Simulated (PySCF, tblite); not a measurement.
Isomers of C7H10Cl2Si. Computed values, GFN2-xTB/tblite, gas phase, harmonic and unscaled. This tight-binding method is rough: wavenumbers can miss measured ones by several per cent, in bad cases by 10 to 20. Modes of hydrogen on silicon can be 10 to 20 % off. One conformer each.

Electronic energies: PBE0/pcSseg-1 single points on the GFN2-xTB geometries (PySCF, gas phase).

```tsv
SMILES	electronic energy, lowest = 0 (kJ/mol)
CC#C[C@@H](Cl)[C@H](Cl)[C@H]1C[SiH2]1	260.1
CC#C/C([SiH3])=C(\C)C(Cl)Cl	213.3
C#C/C=C(\C(Cl)Cl)[SiH](C)C	178.2
C=C(C)[Si@H](Cl)C1=C(Cl)CC1	0.0
C=CC[Si@H](Cl)C1=C(Cl)CC1	4.0
```

Task: How do GFN2-xTB zero-point energies change the relative energies?

Result: 
| SMILES | ZPE (kJ/mol) | of it from modes above 1550 cm⁻¹ | electronic (kJ/mol) | with ZPE, lowest = 0 (kJ/mol) | lowest mode (cm⁻¹) | rings |
| --- | --- | --- | --- | --- | --- | --- |
| C=C(C)[Si@H](Cl)C1=C(Cl)CC1 | 384.0 | 196.4 | 0.0 | 0.0 | 16 | 1 |
| C=CC[Si@H](Cl)C1=C(Cl)CC1 | 383.8 | 196.5 | 4.0 | 3.9 | 12 | 1 |
| C#C/C=C(\C(Cl)Cl)[SiH](C)C | 370.5 | 201.9 | 178.2 | 164.7 | 18i | 0 |
| CC#C/C([SiH3])=C(\C)C(Cl)Cl | 361.9 | 190.2 | 213.3 | 191.2 | 19i | 0 |
| CC#C[C@@H](Cl)[C@H](Cl)[C@H]1C[SiH2]1 | 373.2 | 186.9 | 260.1 | 249.3 | 14 | 1 |

The zero-point energies span 22.1 kJ/mol, from `CC#C/C([SiH3])=C(\C)C(Cl)Cl` to `C=C(C)[Si@H](Cl)C1=C(Cl)CC1`. Slightly imaginary modes are left out of the zero-point energy: `C#C/C=C(\C(Cl)Cl)[SiH](C)C` 17.9i cm⁻¹ and `CC#C/C([SiH3])=C(\C)C(Cl)Cl` 19.4i cm⁻¹. The order is unchanged.

Task: And how do the electronic energies of GFN2-xTB itself compare?

Result: `C=C(C)[Si@H](Cl)C1=C(Cl)CC1` 0.0; `C=CC[Si@H](Cl)C1=C(Cl)CC1` 6.3; `C#C/C=C(\C(Cl)Cl)[SiH](C)C` 203.0; `CC#C/C([SiH3])=C(\C)C(Cl)Cl` 120.7; `CC#C[C@@H](Cl)[C@H](Cl)[C@H]1C[SiH2]1` 189.4 kJ/mol, lowest = 0. Against the energies above, taken from the same isomer `C=C(C)[Si@H](Cl)C1=C(Cl)CC1`, the largest difference is 92.6 kJ/mol.

Wall-clock times with 20 atoms in the input: PBE0/pcSseg-1 NMR shielding in PySCF (5 runs), 2.1 to 4.2 min each. They ran on one thread of Arm Neoverse N1 or Intel Xeon at 2.5 GHz. The times give a sense of scale. The hosts were shared with other jobs, which can slow a run.
